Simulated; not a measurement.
Harmonic frequencies (cm⁻¹) at PBE0-D4/def2-TZVP from the program: 70, 76, 168, 227, 250, 269, 291, 377, 530, 990, 1082, 1113, 1149, 1229, 1265, 1437, 1459, 1464, 1473, 1497, 1511, 2946, 2947, 2994, 3002, 3093, 3093.

Each molecule was computed in one conformer, which needn't be the lowest.

(1) Which molecule is it?
A. `C[S][Cd][OH]`
B. `C[O][Cd][NH2]`
C. `[SiH3][O][Cd][SH]`
D. `C[N](C)[Cd][Cl]`

## Answers

(1) D.

Wall times of runs on species here: PBE0-D4/def2-TZVP vibrational analysis (4 runs), 72 s to 2.6 min each. They ran on 4 threads of Arm Neoverse V1 or Arm Neoverse V2. Shared hosts; development build.
